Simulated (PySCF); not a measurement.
Correlation energy of Po⁻ (polonium, charge -1)

[Xe] 4f14 5d10 6s2 6p5, 2P determinant. Computed with PySCF 2.14 in aug-cc-pVTZ-DK3 (9s8p6d3f, 84 functions), with scalar relativity by spin-free X2C-1e. Frozen: [Xe] 4f14 5d10; 7 electrons correlated.

MP2 pair energies summed by pair of shells (mhartree):

```json
{"pair": "6p-6p", "energy": "-63.18", "share (%)": "61.1"}
{"pair": "6s-6p", "energy": "-33.97", "share (%)": "32.9"}
{"pair": "6s-6s", "energy": "-6.24", "share (%)": "6.0"}
```

Total MP2 correlation energy: -103.39 mhartree.

Same-spin part -24.02 and opposite-spin part -79.38 mhartree; SCS-MP2 scales them by 1/3 and 6/5 to -103.26 mhartree.
